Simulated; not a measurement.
The numbers below are computed, except where a source is named.
All-electron atom: neutral polonium in [Xe] 4f14 5d10 6s1.5 6p4 6d0.5 (fractional occupations, a model configuration).

Level of theory: Dirac Kohn-Sham, PBE, spin-unpolarised, spherical densities, point nucleus; open shells are shared between the two j in proportion to 2j + 1 (a radial shooting solver on a logarithmic mesh with Libxc functionals).

Energy parts (eV):
total: -605382.99
kinetic: 711590.89
electron-nucleus: -1537631.12
Hartree: 231731.45
exchange-correlation: -11074.21

Orbitals (lengths in bohr, moments of r in powers of bohr):
orbital,occ.,eigenvalue (eV),<r^4>
1s1/2,2,-93117.99,3.131e-07
2s1/2,2,-16792.83,0.00004441
2p1/2,2,-16138.85,0.00002605
2p3/2,4,-13681.82,0.00004326
3s1/2,2,-4077.580,0.001597
3p1/2,2,-3782.414,0.001378
3p3/2,4,-3230.361,0.002000
3d3/2,4,-2749.674,0.001301
3d5/2,6,-2633.144,0.001452
4s1/2,2,-950.9267,0.03441
4p1/2,2,-822.0950,0.03604
4p3/2,4,-685.1405,0.05124
4d3/2,4,-476.3711,0.05787
4d5/2,6,-450.8255,0.06415
4f5/2,6,-179.3381,0.08917
4f7/2,8,-173.3611,0.09421
5s1/2,2,-174.8248,0.7710
5p1/2,2,-129.5192,1.013
5p3/2,4,-102.3795,1.501
5d3/2,4,-38.6182,3.804
5d5/2,6,-35.1643,4.392
6s1/2,1.5,-19.8157,32.72
6p1/2,1.33333,-10.1027,76.56
6p3/2,2.66667,-7.4334,132.8
6d3/2,0.2,-0.4285,48380
6d5/2,0.3,-0.4148,53230
7s1/2,0,-1.8211,4216

The highest occupied level is 6d5/2 at -0.415 eV. The configuration is held as typed, so some empty levels lie below it. The density falls to 0.001 e/bohr^3 at r = 4.63 bohr.

The run behind this took 0.35 s on one thread (processor not recorded).
